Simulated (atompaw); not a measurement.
## ytterbium (Yb): PAW (atompaw) pseudisation with PBEsol, scalar-relativistic reference atom.

atompaw 4.2.0.5 input, output lines left out:

```
Yb 70
GGA-PBESOL scalarrelativistic loggrid 2001 logderivrange -7 5 301
6 6 5 4 0 0
6 0 1.5
6 1 0
5 2 1
4 3 13
0 0 0
c
c
c
c
v
v
c
c
c
v
v
c
c
v
c
2
2.65 2.40 2.25 1.45
n
n
y
1.8
n
custom polynom vanderbiltortho sinc
3 1 vpsmatchnc
2.00
2.65
1.85
2.65
2.65
2.65
```

All-electron outer shells of the reference configuration (PBEsol, scalar-relativistic, ld1.x):

```json
{"shell": "5s", "level (eV)": "-62.54", "outermost node (bohr)": "0.58", "outermost maximum (bohr)": "1.07"}
{"shell": "5p", "level (eV)": "-34.21", "outermost node (bohr)": "0.62", "outermost maximum (bohr)": "1.22"}
{"shell": "4f", "level (eV)": "-12.81", "outermost node (bohr)": "–", "outermost maximum (bohr)": "0.48"}
{"shell": "6s", "level (eV)": "-7.25", "outermost node (bohr)": "1.44", "outermost maximum (bohr)": "3.05"}
{"shell": "5d", "level (eV)": "-4.79", "outermost node (bohr)": "0.70", "outermost maximum (bohr)": "1.82"}
{"shell": "6p", "level (eV)": "-3.54", "outermost node (bohr)": "1.75", "outermost maximum (bohr)": "4.01"}
```

(1) Estimate the cutoffs (Ry, on a coarse ladder) from which the occupation-weighted sum of valence levels, in a spherical-Bessel basis at the reference potential, stays within 10 and 1 mRy of its value at 400 Ry.

(2) What does a ghost test show?

(3) Is the overlap operator S = 1 + Σ q|β⟩⟨β| positive definite (Bessel basis up to 400 Ry)?

Answers

(1) 21 Ry and 35 Ry.

(2) Ghost states, extra bound levels that the all-electron valence spectrum of the same l lacks: s at -143.5 eV, p at -2.72 eV. A true bound ghost makes a file unfit for plane-wave use. The logarithmic derivative shows an extra or strongly shifted pseudo pole above the reference energy (p near -0.18 Ry).

(3) Yes: its lowest eigenvalue is 0.25 (s channel).

Run time: the atompaw run behind this took 38 s (wall time) on one thread (processor not recorded).
